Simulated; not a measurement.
Input:

Input:
```yaml
crystal:
  periodic: [false, false, false]
  atoms:
    - {symbol: Ge, position_ang: [-0.00000000, -0.00000000, -1.22905116]}
    - {symbol: Br, position_ang: [0.00000000, 0.00000000, 1.12370392]}
basis:
  gaussian:
    orbitals: def2-TZVP
magnetization: {spin_polarized: true, initial_magnetization: 1}
correlation: {method: mp2, electrons: outside_noble_gas}
relax: {f_tol: 0.003, max_steps: 100}
```

**Question.** Which total energy does the run end on?

**Answer.** -4648.03301 Eh (MP2/def2-TZVP). The basis has 96 functions.
